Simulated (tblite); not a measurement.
C8H14OP (charge +1).
Structure used (GFN2-xTB), in Å, numbered top down from 1:
```
atom  x, y, z in Å
C1    -2.8225   -1.8540    1.6248
C2    -1.9727   -1.6212    0.8155
C3    -0.9365   -1.3389   -0.1588
P4    -0.2831    0.3261    0.1897
C5    -1.7212    1.4053    0.0987
C6    -2.1645    2.0818    1.1483
C7     0.8592    0.9594   -1.0911
C8     1.8936   -0.0574   -1.5618
C9     2.7340   -0.5193   -0.3778
O10    1.8094   -0.8263    0.6552
H11   -3.5737   -2.0848    2.3211
H12   -1.3643   -1.3179   -1.1691
H13   -0.1471   -2.0910   -0.1090
H14    0.1070    0.4652    1.4975
H15   -2.2220    1.4635   -0.8600
H16   -1.6759    2.0283    2.1091
H17   -3.0328    2.7169    1.0910
H18    1.3430    1.8523   -0.6847
H19    0.2226    1.2704   -1.9263
H20    1.3902   -0.9174   -2.0063
H21    2.5375    0.3901   -2.3175
H22    3.3236   -1.4012   -0.6464
H23    3.4115    0.2790   -0.0529
H24    2.2727   -1.1892    1.4184
```

Computed with GFN2-xTB (tblite): harmonic, unscaled wavenumbers at the GFN2-xTB geometry, gas phase. The method is semi-empirical: single wavenumbers can be off by several per cent or more. Modes of hydrogen on phosphorus can be 10 to 20 % off. One conformer, not necessarily the lowest.

Harmonic wavenumbers (cm⁻¹): 35.7, 51.2, 69.8, 94.8, 124.2, 159.7, 177.2, 204.5, 210.8, 263.1, 292.5, 300.8, 332.9, 377.2, 400.6, 510.3, 552.5, 646.8, 655.9, 671.0, 709.8, 754.8, 781.8, 813.5, 849.9, 884.6, 910.6, 921.6, 934.7, 984.7, 1002.7, 1004.3, 1007.9, 1040.7, 1068.3, 1106.1, 1132.3, 1141.7, 1172.5, 1205.6, 1227.1, 1229.1, 1254.1, 1322.2, 1350.2, 1354.8, 1381.0, 1394.6, 1460.4, 1478.1, 1650.5, 2287.8, 2457.4, 2900.6, 2926.2, 2932.3, 2948.0, 2956.0, 2966.1, 2996.1, 3022.8, 3035.0, 3086.7, 3125.8, 3390.1, 3531.5.

A = 1643, B = 793.6, C = 625.4 MHz; mass 157.078 u (most abundant isotopes); point group C1, symmetry number 1.

Question: What is the zero-point energy?

Answer: Half the sum of the wavenumbers: 42612 cm⁻¹ = 121.83 kcal/mol.

Question: Entropy at 298.15 K, 1 bar (ideal gas, RRHO, classical rotation)?

Answer: Translation 41.09, rotation 30.36, vibration 42.76: S = 114.2 cal/(mol K).

Question: And Cp and H(298.15 K) − H(0)?

Answer: Cp = 50.05 cal/(mol K), of which vibrations give 42.10 (their classical limit is 66 R = 131.2); H(298.15 K) − H(0) = 8.91 kcal/mol without the zero-point energy, 6.54 from vibrations.

Question: How do the functions run with temperature in this model?

Answer: 
```csv
T (K),S (cal/(mol K)),Cp (cal/(mol K)),H − H(0) (kcal/mol),G − H(0) (kcal/mol),ln q(vib)
50,62.6,16.0,0.57,-2.56,0.97
100,76.3,24.1,1.58,-6.05,2.86
373.15,126.5,59.7,13.03,-34.17,13.23
500,146.0,73.4,21.51,-51.47,17.78
750,179.6,92.2,42.40,-92.28,26.27
1000,207.9,104.5,67.08,-140.81,34.07
```

q(vib) and H(0) count from the zero-point level.

Question: Blend soft modes into free rotors: weight 1/[1 + (100 cm⁻¹/ν̃)⁴] for the oscillator and the rest for a rotor with moment μB/(μ + B), μ = h/(8π²ν), B = 10⁻⁴⁴ kg m². What vibrational entropy results?

Answer: 38.77 cal/(mol K) in place of 42.76, which changes −T·S at 298.15 K by +1.19 kcal/mol.

Question: Which modes carry the vibrational entropy at 298.15 K?

Answer: 35.7 cm⁻¹: 5.48; 51.2 cm⁻¹: 4.77; 69.8 cm⁻¹: 4.16; 94.8 cm⁻¹: 3.56; 124.2 cm⁻¹: 3.03; 159.7 cm⁻¹: 2.55 cal/(mol K); the other 60 give 19.20 together.

Hindered rotation and anharmonicity are outside this model. Other conformers, if any are populated, would add a mixing term that is left out. The structure is chiral; the term R ln 2 for an equal mix with its mirror image is left out.
